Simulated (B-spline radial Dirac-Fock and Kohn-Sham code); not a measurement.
X-ray form factors of einsteinium in several charge states

Calculated with a radial finite-basis atomic code, using relativistic Hartree-Fock (Dirac-Fock) wave functions, averaged over the configuration.

Configurations: Es⁸⁰⁺ [Ar] 3d1; Es⁸²⁺ [Ne] 3s2 3p5; Es⁸³⁺ [Ne] 3s2 3p4. The first column is f₀ of Es⁸⁰⁺, the others are differences from it.

```
s (Å⁻¹)   Es⁸⁰⁺  Δ Es⁸²⁺  Δ Es⁸³⁺
      0  19.000   -2.000   -3.000
    0.1  18.986   -1.997   -2.996
    0.2  18.944   -1.989   -2.983
    0.3  18.875   -1.976   -2.963
    0.4  18.779   -1.957   -2.935
    0.5  18.657   -1.934   -2.898
    0.7  18.336   -1.872   -2.804
    0.9  17.922   -1.793   -2.682
    1.1  17.425   -1.698   -2.537
    1.4  16.553   -1.534   -2.286
```
